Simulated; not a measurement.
Calculated with an electronic-structure code (gas phase, PBE0-D4/def2-TZVP geometries, no zero-point term in ΔE). CCSD(T)/CBS is the MP2 limit (def2-TZVPP, def2-QZVPP) plus CCSD(T) − MP2 in def2-TZVPP, frozen cores. This one scheme is used for every species. Functionals use def2-TZVPP. B3LYP here is the variant with VWN-RPA as its local correlation; programs differ in this. One conformer a species, not always the lowest.

Reaction (cleavage of the Si–Si bond): `O[SiH2][SiH](F)F` + `CN[SiH2]O` → `CN([SiH2]O)[SiH2]O` + `F[SiH2]F`

`O[SiH2][SiH](F)F`:

Z-matrix (Å, degrees):
```
Si
Si 1 2.355
O 1 1.648 2 111.2
H 1 1.492 2 107.2 3 -123.1
H 1 1.482 2 110.7 3 118.3
F 2 1.594 1 111.1 3 -68.0
F 2 1.599 1 107.6 3 48.2
H 2 1.484 1 116.7 3 168.8
H 3 0.958 1 118.0 2 -52.9
```

`CN[SiH2]O`:

Cartesian coordinates in Å:
```
C 0.358 -1.368 0.690
N -0.648 -0.431 0.243
Si -0.381 0.877 -0.818
O 0.208 2.283 -0.182
H 0.776 -1.121 1.674
H 1.184 -1.381 -0.025
H -0.040 -2.386 0.739
H -1.480 -0.426 0.812
H -1.691 1.276 -1.377
H 0.586 0.373 -1.832
H 1.130 2.304 0.077
```

`CN([SiH2]O)[SiH2]O`:

Cartesian coordinates in Å:
```
C 0.408 -0.529 1.786
N 0.212 -0.165 0.385
Si 0.142 -1.470 -0.754
O -0.371 -0.882 -2.194
Si 0.061 1.476 -0.073
O -1.288 1.606 -1.035
H 0.114 0.291 2.445
H -0.203 -1.398 2.050
H 1.453 -0.774 2.008
H 1.465 -2.094 -1.007
H -0.763 -2.499 -0.168
H -1.047 -0.198 -2.126
H -0.079 2.264 1.180
H 1.202 2.010 -0.868
H -1.306 2.360 -1.628
```

`F[SiH2]F`:

```xyz
5

F     0.182    1.368    0.715
Si   -0.043   -0.032    0.006
F     1.216   -0.324   -0.913
H    -0.117   -1.077    1.044
H    -1.237    0.065   -0.853
```

| level | ΔE (kcal/mol) | difference from CCSD(T)/CBS |
| --- | --- | --- |
| PBE-D4 | -16.8 | 6.0 |
| r2SCAN-D4 | -21.0 | 1.8 |
| PBE0-D4 | -18.8 | 4.0 |
| ωB97M-V | -23.0 | -0.2 |
| PBE | -15.2 | 7.6 |
| r2SCAN | -20.5 | 2.3 |
| PBE0 | -17.5 | 5.3 |
| B3LYP | -18.5 | 4.3 |
| SCS-MP2/def2-TZVPP | -24.9 | -2.1 |
| CCSD/def2-TZVPP | -23.2 | -0.4 |
| CCSD(T)/def2-TZVPP | -23.4 | -0.6 |
| HF/def2-QZVPP | -22.7 | 0.1 |
| MP2/def2-QZVPP | -25.3 | -2.5 |
| SCS-MP2/def2-QZVPP | -24.5 | -1.7 |
| MP2/CBS(def2) | -25.0 | -2.2 |
| CCSD/CBS(def2) | -22.5 | 0.3 |
| CCSD(T)/CBS | -22.8 | 0 |

Largest T1 diagnostic among the species: 0.012.

From PBE to PBE0 (25 % exact exchange), in def2-TZVPP and without D4, ΔE moves by −2.3 kcal/mol. The D4 term adds −2.5 kcal/mol with B3LYP and −1.4 kcal/mol with PBE0; it sums over pairs of atoms, weighted by their polarisabilities, and B3LYP, whose exchange is more repulsive, gets the larger term. In def2-TZVPP, CCSD(T) changes the Hartree–Fock value by −0.9 kcal/mol (the triples alone add −0.3 kcal/mol) and MP2 changes it by −3.1 kcal/mol.

CCSD(T)/CBS has its own doubt, a few kJ/mol and more with outer-core shells, so smaller differences from it don't rank the levels.

Wall times of runs on species here (5 to 15 atoms): PBE-D4/def2-TZVPP single point (4 runs), 0.55 to 14 s each on 2 to 4 threads, plus one NVIDIA H100 GPU for one of the runs; r2SCAN-D4/def2-TZVPP single point (4 runs), 1.1 to 9 s each on 2 to 4 threads, plus one NVIDIA H100 GPU for one of the runs; wB97M-V/def2-TZVPP single point (4 runs), 2 to 13 s each on 2 to 4 threads, plus one NVIDIA H100 GPU for one of the runs; CCSD(T)/def2-QZVPP single point, 11 s on 4 threads; CCSD(T)/def2-TZVPP single point (4 runs), 1.7 s to 5.7 min each on 2 to 4 threads, plus one NVIDIA H100 GPU for one of the runs; PBE0-D4/def2-TZVP vibrational analysis (2 runs), 4.1 s to 2.4 min each on 2 to 4 threads. They ran on various AMD EPYC, Arm Neoverse and Intel Xeon processors. The hosts and some GPUs were shared, so the times are rough. The program was a development build.
